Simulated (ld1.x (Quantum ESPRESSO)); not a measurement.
**How hard is this manganese (Mn) PAW potential?**

ld1.x (Quantum ESPRESSO) 7.5 input, shortened:

```
&input
   title='Mn', zed=25., rel=1, dft='PBESOL', iswitch=3,
   config='[Ar] 3d5 4s2 4p0'
 /
 &inputp
   pseudotype=3, lpaw=.true., tm=.true., lloc=-1, rcloc=2.30,
   nlcc=.true.,
   which_augfun='BESSEL', rmatch_augfun=1.10
 /
6
4S  1  0   2.00   0.00  2.20  2.85  0.0
4S  1  0   0.00   3.30  2.20  2.85  0.0
3P  2  1   6.00   0.00  1.25  1.45  0.0
4P  3  1   0.00   0.00  1.25  1.45  0.0
3D  3  2   5.00   0.00  1.30  1.80  0.0
3D  3  2   0.00   2.10  1.30  1.80  0.0
 &test
   configts(1)='3p6 3d5 4s2 4p0'
 /
```

The pseudo-atom Hamiltonian at the reference potential is diagonalised in spherical Bessel functions j_l(qr) that vanish at 20 bohr, with q² up to the cutoff. All-electron valence levels (Ry): 4s -0.3766, 3p -4.0044, 4p -0.0990, 3d -0.4994.

Problem. How do the lowest levels (Ry) of each channel move with the cutoff, and are there ghosts?

Solution.

```
cutoff (Ry)     s #1    s #2     p #1     p #2     d #1    d #2    f #1  Σ f·Δε (mRy)
          8  -0.3766  0.0056  -2.7852  -0.0389  -0.0671  0.0660  0.1105        9476.5
         12  -0.3766  0.0056  -3.4861  -0.0565  -0.3159  0.0613  0.1105        4027.2
         15  -0.3766  0.0056  -3.7599  -0.0648  -0.3947  0.0607  0.1105        1990.5
         21  -0.3767  0.0056  -3.9261  -0.0719  -0.4801  0.0602  0.1105         566.0
         25  -0.3767  0.0056  -3.9752  -0.0759  -0.4908  0.0601  0.1105         218.2
         35  -0.3767  0.0056  -4.0022  -0.0848  -0.4989  0.0599  0.1105          15.8
         45  -0.3767  0.0056  -4.0036  -0.0939  -0.4990  0.0598  0.1105           6.5
         50  -0.3767  0.0056  -4.0037  -0.0965  -0.4992  0.0598  0.1105           5.1
         60  -0.3767  0.0056  -4.0041  -0.0987  -0.4993  0.0598  0.1105           2.1
         70  -0.3767  0.0056  -4.0043  -0.0988  -0.4993  0.0598  0.1105           0.7
         90  -0.3767  0.0056  -4.0043  -0.0989  -0.4994  0.0598  0.1105           0.4
        400  -0.3767  0.0056  -4.0044  -0.0990  -0.4994  0.0598  0.1105           0.0
```

Result: no extra level below or beside the all-electron valence levels (s, p, d, f tested); 10 mRy is reached at 40 Ry and 1 mRy at 70 Ry.

Test run stopped at test 4 of 7 (negative rho), 1 before it not solved.

Run time: the calculation behind this took 2.2 s on one thread (processor not recorded).
